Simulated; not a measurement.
Initial-state core-level shifts of the americium ion Am+ when its valence configuration changes from [Rn] 5f7 7s1. All-electron calculation, scalar-relativistic Kohn-Sham, PBE, spin-unpolarised, spherical densities, point nucleus. Program: a radial shooting solver on a logarithmic mesh with Libxc functionals. Shifts are changes of the shell-averaged eigenvalues in eV (positive: less bound).

valence	1s	2p	4s	4p
5f6 7s1 7p1	-7.315	-7.554	-7.786	-7.777
5f6.5 7s1.5	-2.774	-2.892	-3.004	-3.001
5f6 7s2	-5.800	-6.052	-6.287	-6.278
5f7 6d0.5 7s0.5	+0.492	+0.513	+0.500	+0.501
5f5 6d2 7s1	-9.388	-9.815	-10.395	-10.370
5f5 7s1 7p2	-15.407	-15.950	-16.451	-16.426
5f8	+4.512	+4.694	+4.881	+4.877
5f6.5 7s1 7p0.5	-3.539	-3.649	-3.759	-3.756
5f7 7p1	-1.499	-1.482	-1.474	-1.474

Cost: 10 timed runs behind this needed 0.22 to 0.24 s of wall time each (median 0.23 s), on one thread (processor not recorded).
